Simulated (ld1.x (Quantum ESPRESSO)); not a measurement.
## Pseudopotential generation for As (Z = 33): ultrasoft, PBE, scalar-relativistic.

The input file (ld1.x (Quantum ESPRESSO) 7.5):

```
&input
   title='As', zed=33., rel=1, dft='PBE', iswitch=3,
   config='[Ar] 3d10 4s2 4p2',
   nld=3, rlderiv=1.20, eminld=-17.0, emaxld=5.0, deld=0.04
 /
 &inputp
   pseudotype=3, tm=.true., lloc=-2, rcloc=1.05,
   nlcc=.false.,
   which_augfun='PSQ', rmatch_augfun_nc=.true.,
   file_pseudopw='As.UPF', file_wfcaegen='ae.wfc', file_wfcncgen='nc.wfc', file_beta='beta', file_chi='chi', file_wfcusgen='us.wfc'
 /
6
3S  1  0   2.00   0.00  0.80  0.90  0.0
4S  2  0   2.00   0.00  0.80  0.90  0.0
3P  2  1   6.00   0.00  0.85  0.95  0.0
4P  3  1   2.00   0.00  0.85  0.95  0.0
3D  3  2  10.00   0.00  0.85  1.10  0.0
3D  3  2   0.00  -2.40  0.85  1.10  0.0
 &test
   configts(1)='3s2 3p6 3d10 4s2 4p2'
 /
```

Command:

```bash
ld1.x < As.in > As.out
```

Resulting log (shortened: banner, matrices, multipoles, cross overlaps and the repeated all-electron block are left out):

```
Program LD1 v.7.5
     --------------------------- All-electron run ----------------------------

     As
     scalar relativistic calculation

     atomic number is 33.00
     dft =PBE   lsd =0 sic =0 latt =0  beta=0.20 tr2=1.0E-14
     Exchange-correlation= PBE
                           (   1   4   3   4   0   0   0)
     mesh =1209 r(mesh) =  99.83237 a.u. xmin = -7.00 dx = 0.01250
     1 Ry =  13.60569312 eV, c = 137.03599908

     n l     nl                  e(Ry)          e(Ha)          e(eV)
     1 0     1S 1( 2.00)      -862.0959      -431.0479    -11729.4121
     2 0     2S 1( 2.00)      -109.9955       -54.9977     -1496.5648
     2 1     2P 1( 6.00)       -96.5381       -48.2690     -1313.4676
     3 0     3S 1( 2.00)       -14.7055        -7.3527      -200.0783
     3 1     3P 1( 6.00)       -10.5433        -5.2717      -143.4494
     3 2     3D 1(10.00)        -3.7043        -1.8521       -50.3991
     4 0     4S 1( 2.00)        -1.7166        -0.8583       -23.3551
     4 1     4P 1( 2.00)        -0.9804        -0.4902       -13.3395

     final scf error:  8.2E-15 reached in  36 iterations

     Etot =   -4520.944389 Ry,   -2260.472195 Ha,  -61510.581986 eV

     Ekin =    4608.048534 Ry,    2304.024267 Ha,   62695.694245 eV
     Encl =  -10874.869791 Ry,   -5437.434895 Ha, -147960.141122 eV
     Eh   =    1912.576711 Ry,     956.288355 Ha,   26021.931798 eV
     Exc  =    -166.699843 Ry,     -83.349921 Ha,   -2268.066907 eV

     normalization and overlap integrals

     s(1S/1S) =  1.000000  <r> =   0.0455  <r2> =    0.0028  r(max) =   0.0296
     s(2S/2S) =  1.000000  <r> =   0.2028  <r2> =    0.0485  r(max) =   0.1701
     s(2P/2P) =  1.000000  <r> =   0.1772  <r2> =    0.0385  r(max) =   0.1358
     s(3S/3S) =  1.000000  <r> =   0.5982  <r2> =    0.4125  r(max) =   0.5239
     s(3P/3P) =  1.000000  <r> =   0.6171  <r2> =    0.4475  r(max) =   0.5239
     s(3D/3D) =  1.000000  <r> =   0.6773  <r2> =    0.5797  r(max) =   0.4740
     s(4S/4S) =  1.000000  <r> =   1.8749  <r2> =    4.0210  r(max) =   1.5936
     s(4P/4P) =  1.000000  <r> =   2.3132  <r2> =    6.2065  r(max) =   1.8984

     ------------------------ End of All-electron run ------------------------

     --------------------- Generating US pseudopotential ---------------------

      Generating local potential from pseudized AE potential:
      Matching radius rcloc =   1.0500
      Enforcing V''(0)=0 (lloc=-2)

      Local pseudo, rcloc= 1.055 Estimated cut-off energy=    28.17 Ry
      Wfc-us  3S rcutus= 0.908  Estimated cut-off energy=    64.44 Ry
      Wfc-us  4S rcutus= 0.908  Estimated cut-off energy=   128.80 Ry
      Wfc-us  3P rcutus= 0.955  Estimated cut-off energy=    91.81 Ry
      Wfc-us  4P rcutus= 0.955  Estimated cut-off energy=   169.70 Ry
      Wfc-us  3D rcutus= 1.109  Estimated cut-off energy=    96.14 Ry
      Wfc-us  3D rcutus= 1.109  Estimated cut-off energy=   119.83 Ry

     Q pseudized with Bessel functions
     Expected ecutrho=     566.1530 due to l1=  2   l2=  2

     ------------------- End of pseudopotential generation -------------------

     Computing logarithmic derivative in   1.20293
     Computing logarithmic derivative in   1.20293
     Computing the partial wave expansion
     R is outside the sphere for l=    0 j= 0.00
     R is outside the sphere for l=    0 j= 0.00
     R is outside the sphere for l=    1 j= 0.00
     R is outside the sphere for l=    1 j= 0.00
     R is outside the sphere for l=    2 j= 0.00
     R is outside the sphere for l=    2 j= 0.00

     ---------------------- Testing the pseudopotential ----------------------

     As
     scalar relativistic calculation

     atomic number is 33.00   valence charge is 23.00
     dft =PBE   lsd =0 sic =0 latt =0  beta=0.20 tr2=1.0E-14
     mesh =1209 r(mesh) =  99.83237 xmin = -7.00 dx = 0.01250

     n l     nl             e AE (Ry)        e PS (Ry)    De AE-PS (Ry)
     1 0     3S   1( 2.00)      -14.70548      -14.70511       -0.00037
     2 1     3P   1( 6.00)      -10.54334      -10.54301       -0.00033
     3 2     3D   1(10.00)       -3.70427       -3.70398       -0.00028
     2 0     4S   1( 2.00)       -1.71657       -1.71647       -0.00009
     3 1     4P   1( 2.00)       -0.98044       -0.98036       -0.00008

     eps = 2.5E-16  iter =  7

     Etot =   -4520.944389 Ry,   -2260.472195 Ha,  -61510.581986 eV
     Etotps =  -664.575322 Ry,    -332.287661 Ha,   -9042.007894 eV

     Ekin =     179.423393 Ry,      89.711697 Ha,    2441.179630 eV
     Encl =   -1282.715381 Ry,    -641.357690 Ha,  -17452.231834 eV
     Ehrt =     545.601378 Ry,     272.800689 Ha,    7423.284917 eV
     Ecxc =     -52.572414 Ry,     -26.286207 Ha,    -715.284126 eV
     Epseu=     -54.312300 Ry,     -27.156150 Ha,    -738.956480 eV

     ---------------------- End of pseudopotential test ----------------------
```

Generation and configuration tests took about 4 s on one core of a shared server CPU.
